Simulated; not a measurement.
N V, configuration [He] 2s1. All-electron calculation, non-relativistic Kohn-Sham, revPBE, spin-polarised, spherical densities, point nucleus; open shells are filled with parallel spins first. Program: a radial shooting solver on a logarithmic mesh with Libxc functionals.

Normalised radial functions P(r) = r R(r), r in bohr:

r	1s down
0.02117	0.6443
0.02846	0.8232
0.03827	1.0335
0.05145	1.2678
0.06917	1.5076
0.093	1.7204
0.125	1.8588
0.1681	1.8682
0.226	1.7066
0.3015	1.3847
0.4053	0.9479
0.5449	0.5214
0.7326	0.2147
0.985	0.0596
1.324	0.0097
1.78	0.0008
2.394	0.0000
3.218	0.0000

1s down: eigenvalue -479.03 eV, 0 radial nodes, <r> = 0.228 bohr, 90 % of the charge inside 0.408 bohr.

Run time: the run behind this took 0.06 s of wall time on one thread (processor not recorded).
